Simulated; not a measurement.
C₃H₉Ge, charge +1, singlet, at a GFN2-xTB geometry (a state made from the parent by changing its charge), with bond 13-4 at 2.4 times its length; SC-NEVPT2/STO-3G, CASSCF(2,4).

The input:
Input:
```yaml
crystal:
  periodic: [false, false, false]
  atoms:
    - {symbol: C, position_ang: [-1.14001161, 1.73547405, -0.23863337]}
    - {symbol: C, position_ang: [-0.91719940, 0.33318676, -0.01601179]}
    - {symbol: C, position_ang: [-2.01686616, -0.57911140, 0.13330336]}
    - {symbol: Ge, position_ang: [0.96314652, -0.35220590, 0.02905262]}
    - {symbol: H, position_ang: [-2.12277255, 1.98191350, -0.64378718]}
    - {symbol: H, position_ang: [-1.09201441, 2.19785689, 0.76108917]}
    - {symbol: H, position_ang: [-0.32782118, 2.21068922, -0.79526630]}
    - {symbol: H, position_ang: [-3.00589558, -0.12367848, 0.10355504]}
    - {symbol: H, position_ang: [-1.93394524, -1.34010684, -0.65741132]}
    - {symbol: H, position_ang: [-1.88571690, -1.18403879, 1.03945922]}
    - {symbol: H, position_ang: [0.92883953, -1.68762604, 0.67809955]}
    - {symbol: H, position_ang: [1.30576369, -0.41032355, -1.41944963]}
    - {symbol: H, position_ang: [2.86920338, 2.14574309, 1.71631440]}
basis:
  gaussian:
    orbitals: STO-3G
total_charge: 1
magnetization: {spin_polarized: false}
correlation: {method: sc_nevpt2, electrons: all, active_space: {window: {electrons: 2, orbitals: 4}}}
```

It wrote (shortened):

```
Functional definition: HF
507 factors; integrals over basis functions are off by at most 4.3e-5 eV
mean field evaluation 1: about -59008.5522 eV, gradient 2.1e1 eV
mean field evaluation 2: about -59008.7118 eV, gradient 2.0e1 eV
mean field evaluation 4: about -59011.7196 eV, gradient 5.7e0 eV
mean field evaluation 8: about -59012.1190 eV, gradient 1.4e-1 eV
mean field evaluation 16: about -59010.4804 eV, gradient 1.8e0 eV
mean field -59012.11787979 eV, -2168.6553322322 hartree, gradient 1.9e-6 eV, S^2 0.000000; 1 other end points of the search recorded, 0 dependent functions left out; unrestricted orbitals would lower it
reference -59012.11787979 eV, -2168.6553322322 hartree; 29, 29 occupied and 13, 13 virtual orbitals, 507 factors
state -59017.07138494 eV, -2168.8373701889 hartree
state -59017.07138494 eV, -2168.8373701889 hartree; corrected -59021.97771475 eV, -2169.0176744836 hartree
WARN: 2 active orbitals are nearly empty or full. The corrections depend on them more than the energy does, and are more stable in an active space without them
Total energy: -59021.97771475 eV, -2169.0176744836 hartree
```
